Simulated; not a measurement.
All-electron atom: neutral palladium in [Kr] 4d10. All-electron calculation, scalar-relativistic Kohn-Sham, PBE, spin-polarised, spherical densities, finite nucleus; Fermi nuclear charge, rms radius 4.5318 fm. Program: a radial shooting solver on a logarithmic mesh with Libxc functionals.

Local quantities along the radius. ELF = 1/(1 + alpha^2) is the electron localisation function; alpha = (tau - tau_W)/tau_unif compares the Pauli kinetic energy density with that of the uniform gas (summed over spins); s = |grad rho|/(2 (3 pi^2)^(1/3) rho^(4/3)) is the reduced gradient; r v_xc is r times the local exchange-correlation potential of spin up (hartree bohr). tau is taken from the large components.

r (bohr),ELF,alpha,s,r v_xc
0.001973,0.999,0.02291,0.5729,-0.1232
0.002652,0.999,0.02426,0.5327,-0.1464
0.003566,0.999,0.02675,0.5083,-0.1768
0.004756,0.999,0.03086,0.4980,-0.2141
0.006394,0.999,0.03800,0.5004,-0.2606
0.008597,0.997,0.05063,0.5168,-0.3147
0.01156,0.994,0.07464,0.5492,-0.3741
0.01554,0.985,0.1250,0.6003,-0.4335
0.02089,0.944,0.2432,0.6689,-0.4846
0.02809,0.775,0.5384,0.7304,-0.5192
0.03776,0.435,1.139,0.6877,-0.5378
0.05077,0.316,1.470,0.4507,-0.5691
0.06772,0.518,0.9646,0.2874,-0.6961
0.09105,0.744,0.5866,0.3480,-0.8401
0.1224,0.700,0.6554,0.5003,-0.8952
0.1646,0.365,1.319,0.5132,-0.8608
0.2213,0.389,1.254,0.2389,-0.9518
0.2975,0.722,0.6209,0.2878,-1.169
0.4,0.735,0.6006,0.5590,-1.172
0.5377,0.277,1.615,0.7632,-0.9516
0.723,0.334,1.411,0.2578,-0.9878
0.9643,0.745,0.5845,0.3496,-1.188
1.296,0.675,0.6940,0.6162,-1.153
1.743,0.409,1.201,0.8925,-0.9805
2.343,0.193,2.047,1.214,-0.7999
3.151,0.077,3.465,1.784,-0.6262
4.236,0.020,6.950,2.984,-0.4807
5.695,0.003,18.20,5.884,-0.3644
7.657,0.000,69.43,14.44,-0.2112
10.29,0.000,441.3,46.19,-0.08616

On this mesh the ELF has minima near r = 0.051, 0.19, 0.62 bohr, which separate the shells, and maxima near 0.11 (0.76), 0.34 (0.77), 0.96 (0.75).

Timing: the run behind this took 0.3 s of wall time on one thread (processor not recorded).
